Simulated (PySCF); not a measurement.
**Basis and Hamiltonian dependence of the ionisation energy of Rn**

Rn [Rn] (1S) → Rn⁺ [Xe] 4f14 5d10 6s2 6p5 (2P). Calculated with PySCF 2.14 from differences of total energies of unrestricted determinants, without spin-orbit coupling. Values in eV.

| basis | Hamiltonian | functions | UHF | r2SCAN | PBE0 | MP2 (valence) | CCSD(T) (valence) | CCSD(T) (valence and next inner shell) |
| --- | --- | --- | --- | --- | --- | --- | --- | --- |
| aug-cc-pVDZ-PP with ECP60MDF | ECP | 32 | 10.891 | 11.787 | 11.771 | 11.509 | 11.484 | n/a |
| aug-cc-pwCVDZ-PP with ECP60MDF | ECP | 48 | 10.873 | 11.773 | 11.757 | 11.501 | 11.472 | 11.505 |
| def2-TZVP with the def2 core potential (60 electrons) | ECP | 50 | 10.763 | 11.671 | n/a | 11.495 | 11.464 | n/a |
| def2-SVP with the def2 core potential (60 electrons) | ECP | 50 | 10.763 | n/a | n/a | 11.495 | 11.464 | n/a |
| aug-cc-pVTZ-PP with one added diffuse shell each of d, f type with ECP60MDF | ECP | 67 | 10.768 | 11.679 | 11.678 | 11.545 | 11.518 | n/a |
| aug-cc-pVTZ-DK3 | spin-free X2C | 84 | 10.769 | 11.672 | 11.676 | 11.538 | 11.514 | n/a |
| def2-QZVPPD with the def2 core potential (60 electrons) | ECP | 91 | 10.744 | 11.660 | 11.659 | 11.615 | 11.616 | n/a |
| aug-cc-pVQZ-PP with ECP60MDF | ECP | 92 | 10.748 | 11.665 | 11.664 | 11.639 | 11.642 | n/a |
| ANO-RCC-VTZP | spin-free X2C | 93 | 10.790 | 11.721 | 11.707 | 11.605 | 11.600 | 11.689 |
| def2-QZVPP with one added diffuse shell each of s, p, d, f type with the def2 core potential (60 electrons) | ECP | 98 | 10.743 | n/a | n/a | 11.618 | 11.619 | n/a |
| x2c-TZVPPall with one added diffuse shell each of s, p, d, f type | spin-free X2C | 99 | 10.771 | 11.676 | 11.680 | 11.522 | 11.496 | 11.560 |
| aug-cc-pwCVTZ-DK3 | spin-free X2C | 125 | 10.747 | 11.656 | 11.661 | 11.533 | 11.509 | n/a |
| x2c-QZVPPall | spin-free X2C | 142 | 10.753 | 11.660 | 11.666 | 11.615 | n/a | n/a |

Question: Estimate the row for aug-cc-pwCVTZ-DK3 with one added diffuse shell each of s, d, f type (spin-free X2C, 138 functions).

Answer: From the rows with the same Hamiltonian and similar size; the calculation gives UHF 10.75; r2SCAN 11.65; PBE0 11.66; MP2 (valence) 11.53 (eV).

Frozen in the all-electron rows: valence: [Xe] 4f14 5d10; valence and next inner shell: [Kr] 4d10 4f14; with a core potential, the same shells as far as they lie outside it.

Between the lowest levels the reference is 10.748 eV (measured; NIST Atomic Spectra Database, ionization energies); it includes spin-orbit coupling, which these numbers lack.
